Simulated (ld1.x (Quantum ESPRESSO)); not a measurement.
**Building the PAW potential for Cr (Z = 24) (PBEsol, scalar-relativistic).**

- Element: chromium
- Generator: ld1.x (Quantum ESPRESSO) 7.5
- Type: PAW
- Functional: PBEsol
- Relativity: scalar-relativistic
- Frozen core: [Ne] 3s2
- Valence charge: 12
- Reference configuration: 3p6 3d5 4s0 4p0 (charge +1)
- Partial waves: 4s (bound, empty): rcut 1.60, rcutus 2.05 bohr; 4s channel at 0.7 Ry: rcut 1.60, rcutus 2.05 bohr; 3p (bound): rcut 0.30, rcutus 0.35 bohr; 4p (bound, empty): rcut 0.30, rcutus 0.35 bohr; 3d (bound): rcut 1.65, rcutus 2.10 bohr; 3d channel at 2.55 Ry: rcut 1.65, rcutus 2.10 bohr; 4f channel at 0.05 Ry: rcut 1.30, rcutus 1.75 bohr
- Local potential: all-electron potential smoothed inside 0.80 bohr (lloc = -1)
- Core correction: a·sin(br)/r model core inside 0.20 bohr
- Augmentation charge: PSQ, inside the norm-conserving radii

All-electron outer shells of the reference configuration (PBEsol, scalar-relativistic, ld1.x):

| shell | level (eV) | outermost node (bohr) | outermost maximum (bohr) |
| --- | --- | --- | --- |
| 3s | -80.72 | 0.36 | 0.78 |
| 3p | -52.33 | 0.33 | 0.80 |
| 3d | -9.84 | – | 0.84 |
| 4s | -9.84 | 1.12 | 2.58 |
| 4p | -5.86 | 1.24 | 3.27 |

Does this generation succeed?

No. ld1.x (Quantum ESPRESSO) 7.5 stopped with "new_paw_hamiltonian: negative rho": the pseudo-density turned negative during the self-consistent test, most likely because a state had been found with a wrong node count and its wave set to zero before. Before that it printed "Warning: n=2, l=1 expected 0 nodes, found 1".

Cost: the run behind this lasted 0.48 s of wall time on one thread (processor not recorded).
